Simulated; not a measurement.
Results of a calculation; reference values are marked as such.
Fe2+, configuration [Ar] 3d6. Code: a radial shooting solver on a logarithmic mesh with Libxc functionals. Model: scalar-relativistic Kohn-Sham, SCAN, spin-unpolarised, spherical densities, finite nucleus; meta-GGA in the generalised Kohn-Sham scheme; Fermi nuclear charge, rms radius 3.7377 fm.

Normalised radial functions P(r) = r R(r), r in bohr:

r              2s
0.006531   0.4534
0.009362   0.5971
0.01353    0.7618
0.01954    0.9159
0.02801    0.9992
0.04047    0.9192
0.05801    0.5665
0.08382   -0.1423
0.1201    -1.0644
0.1736    -1.8558
0.2508    -1.9938
0.3595    -1.4007
0.5194    -0.5885
0.7444    -0.1348
1.076     -0.0128
1.542     -0.0004
2.228     0.0000
3.218     0.0000

2s: eigenvalue -847.64 eV, 1 radial node at r = 0.0788 bohr, <r> = 0.266 bohr, 90 % of the charge inside 0.413 bohr.

Cost: the run behind this took 0.05 s (wall time) on one thread (processor not recorded).
